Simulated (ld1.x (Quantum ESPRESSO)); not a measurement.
**astatine (At), RRKJ: configuration errors across variants**

* Element: At (Z = 85)
* Generator: ld1.x (Quantum ESPRESSO) 7.5
* Type: norm-conserving RRKJ (Kleinman–Bylander form)
* Functional: PBEsol
* Relativity: scalar-relativistic
* Frozen core: [Xe] 4f14 5d10
* Valence charge: 7
* Reference configuration: 6s2 6p5
* Partial waves: 6s (bound): rc 1.80 bohr; 6d channel at 0.25 Ry: rc 2.05 bohr; 6p (bound): rc 1.90 bohr
* Local potential: the p channel
* Core correction: a·sin(br)/r model core inside 1.15 bohr
* rho0: 0.001

All-electron excitation energies from the reference (eV): (1) 6s2 6p4 10.519; (2) 6s2 6p3 29.275; (3) 6s2 6p2 56.971; (4) 6s1 6p5 24.096; (5) 6s1 6p6 12.905; (6) 6s2 6p4.5 4.282; (7) 6s2 6p5.3 -1.683.

3 further variants failed, have other tests or too few solved ones, and are left out.

A true bound ghost makes a file unfit for plane-wave use even where its test errors are small: the radial tests pick states by their node count and pass the ghost by.

Errors AE − PS in meV (a dash: test not solved or not reliable):

| change | (1) | (2) | (3) | (4) | (5) | (6) | (7) | bound ghosts |
| --- | --- | --- | --- | --- | --- | --- | --- | --- |
| base | -6.8 | -32 | -102 | -29 | -16 | -2.3 | +0.7 | d |
| wave 6d channel at 0.25 Ry: rc 2.05 bohr becomes 6d channel at 0.28 Ry: rc 2.05 bohr | -6.8 | -32 | -102 | -29 | -16 | -2.3 | +0.7 | d |
| wave 6d channel at 0.25 Ry: rc 2.05 bohr becomes 6d channel at 0.56 Ry: rc 2.05 bohr | -6.8 | -32 | -102 | -29 | -16 | -2.3 | +0.7 | d |
| wave 6d channel at 0.25 Ry: rc 2.05 bohr becomes 6d channel at 1.82 Ry: rc 2.05 bohr | -6.8 | -32 | -102 | -29 | -16 | -2.3 | +0.7 | none |
| wave 6d channel at 0.25 Ry: rc 2.05 bohr becomes 6d channel at 3.4 Ry: rc 2.05 bohr | -6.8 | -32 | -102 | -29 | -16 | -2.3 | +0.7 | none |
| wave 6d channel at 0.25 Ry: rc 2.05 bohr becomes 6d channel at 5.76 Ry: rc 2.05 bohr | -6.8 | -32 | -102 | -29 | -16 | -2.3 | +0.7 | none |

Problem. Give the same row for: wave 6d channel at 0.25 Ry: rc 2.05 bohr becomes 6d channel at 0.97 Ry: rc 2.05 bohr.

Solution. -6.8, -32, -102, -29, -16, -2.3, +0.7; bound ghosts: d.

Timing: 7 timed runs behind this took 1.3 s of wall time each, on one thread (processor not recorded).
